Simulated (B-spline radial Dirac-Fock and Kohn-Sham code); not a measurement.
Method: multi-electron Dirac-Fock with separately optimised hole states, Breit and Lamb-shift corrections added in first order. Computed with an atomic code on a B-spline grid. Free neutral atoms.

Task: Order these X-ray lines by photon energy, lowest first.
A. Pb Lα1
B. Md Lβ3
C. Cm Lγ3
D. Fm Lγ6
E. Lu Lγ4
F. Pt Lγ1

Result: A (10550.1 eV), E (10850.4 eV), F (12938.7 eV), B (22834.7 eV), C (23318.4 eV), D (26486.9 eV).
